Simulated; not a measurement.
Harmonic frequencies (cm⁻¹) at PBE0-D4/def2-TZVP from the program: 17, 28, 59, 80, 88, 115, 137, 218, 230, 244, 270, 290, 348, 444, 468, 524, 529, 533, 534, 747, 750, 1157, 1164, 1184, 1184, 1193, 1199.

(1) Which molecule is it?
A. `F[C](F)(F)[Ge]([Cl])([Cl])[C](F)(F)F`
B. `[CH3][GeH2][Se]C`
C. `[CH3][GeH]([F])[N]=C=O`
D. `[CH3][GeH2][GeH3]`

## Answers

(1) A.

Wall times of runs on species here: PBE0-D4/def2-TZVP vibrational analysis (4 runs), 80 s to 7.1 min each. They ran on 2 to 4 threads of AMD EPYC 7R13 or Arm Neoverse V2 (where recorded), plus one NVIDIA H100 GPU for one of the runs. Some shared hosts and GPUs; development build.
